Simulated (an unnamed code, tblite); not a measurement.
Species of one formula, C₁₀H₁₄F₆N₂NiO₄ (triplet), each relaxed with PBE-D4/def2-SVP in the unnamed code.

The xTB rows come from tblite. Correlated methods freeze 27 core orbitals; core or outer-core shells of Ni are correlated, in sets that lack core-valence functions. Single mean-field runs in def2-SVP, def2-TZVP are fitted with def2-universal-jkfit.

Other spin states weren't relaxed.

A: cis-Ni(NH3)2(tfac)2 (C₁₀H₁₄F₆N₂NiO₄)

B: trans-Ni(NH3)2(tfac)2 (C₁₀H₁₄F₆N₂NiO₄)

Question: Estimate which lies lowest at each level, and how far above it the others are (eV).

Answer: 
```json
{"level": "GFN1-xTB", "A": "0.00", "B": "0.06"}
{"level": "GFN2-xTB", "A": "0.00", "B": "0.19"}
{"level": "HF/def2-SVP", "A": "0.05", "B": "0.00"}
{"level": "PBE-D4/def2-SVP", "A": "0.00", "B": "0.02"}
{"level": "PBE-D4/def2-TZVP", "A": "0.03", "B": "0.00"}
{"level": "r2SCAN-D4/def2-TZVP", "A": "0.01", "B": "0.00"}
{"level": "PBE0-D4/def2-SVP", "A": "0.00", "B": "0.01"}
{"level": "PBE0-D4/def2-TZVP", "A": "0.03", "B": "0.00"}
{"level": "ωB97X-V/def2-TZVP", "A": "0.01", "B": "0.00"}
{"level": "RPA@PBE/def2-SVP", "A": "0.01", "B": "0.00"}
{"level": "MP2/def2-SVP", "A": "0.02", "B": "0.00"}
```
Point groups (tolerance 0.1 Å): A not assigned, B Ci. A and B have the same bonds, so they are conformers or stereoisomers.

The unnamed code was a development build.
